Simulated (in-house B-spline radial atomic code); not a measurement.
Successive ionisation energies of seaborgium; each step leads to the configuration of the next row (after the last: [Kr] 4d10 4f14 5s2). Dirac energy differences include first-order Breit, QED and recoil terms. NIST's values go from ground level to ground level; the uncertainty of those that are theory runs from under 0.1 % in few-electron ions to several per cent in heavy many-electron ones. Computed with an all-electron radial atomic-structure program (B-spline basis): Dirac-Hartree-Fock, average of the configuration, finite nuclei.

For ions that NIST doesn't list, the configuration is carried over from the isoelectronic series.

```csv
ion,configuration,ionisation energy (eV),tabulated value (eV),computed minus tabulated (eV),highest orbital,largest mean radius (bohr)
Sg31+,[Xe] 4f14 5d7,1008.5,998,10.5,5d5/2,0.5974
Sg32+,[Xe] 4f14 5d6,1047.0,1036,11.0,5d5/2,0.59328
Sg33+,[Xe] 4f14 5d5,?,?,?,?,?
Sg34+,[Xe] 4f14 5d4,1125.1,1143,-17.9,5d5/2,0.58529
Sg35+,[Xe] 4f14 5d3,1164.8,1181,-16.2,5d5/2,0.5814
Sg36+,[Xe] 4f14 5d2,?,?,?,?,?
Sg37+,[Xe] 4f14 5d1,1245.2,1263,-17.8,5d5/2,0.57382
Sg38+,[Xe] 4f14,1511.7,-,-,5p3/2,0.54194
Sg39+,[Kr] 4d10 4f14 5s2 5p5,1555.2,-,-,5p3/2,0.53871
Sg40+,[Kr] 4d10 4f14 5s2 5p4,1599.0,-,-,5p3/2,0.5359
Sg41+,[Kr] 4d10 4f14 5s2 5p3,?,-,-,?,?
Sg42+,[Kr] 4d10 4f14 5s2 5p2,1687.6,-,-,5p3/2,0.53041
Sg43+,[Kr] 4d10 4f14 5s2 5p1,1732.4,-,-,5p3/2,0.52773
```

Problem. Fill in the row of Sg33+.

Solution. ionisation energy (eV): 1085.9; tabulated value (eV): 1073; computed minus tabulated (eV): 12.9; highest orbital: 5d5/2; largest mean radius (bohr): 0.58925.

Problem. Fill in the row of Sg36+.

Solution. ionisation energy (eV): 1204.8; tabulated value (eV): 1223; computed minus tabulated (eV): -18.2; highest orbital: 5d5/2; largest mean radius (bohr): 0.57758.

Problem. Fill in the row of Sg41+.

Solution. ionisation energy (eV): 1643.2; highest orbital: 5p3/2; largest mean radius (bohr): 0.53314.

Where a p, d or f electron is removed, the computed value is a mean over both j, so it misses the tabulated one by a part of the spin-orbit splitting; averaging over terms and missing correlation add to the gap, relatively most at low charge.

Run times: 14 timed runs behind this took 0.84 to 1.9 s of wall time each (median 1.1 s), on one thread (processor not recorded).
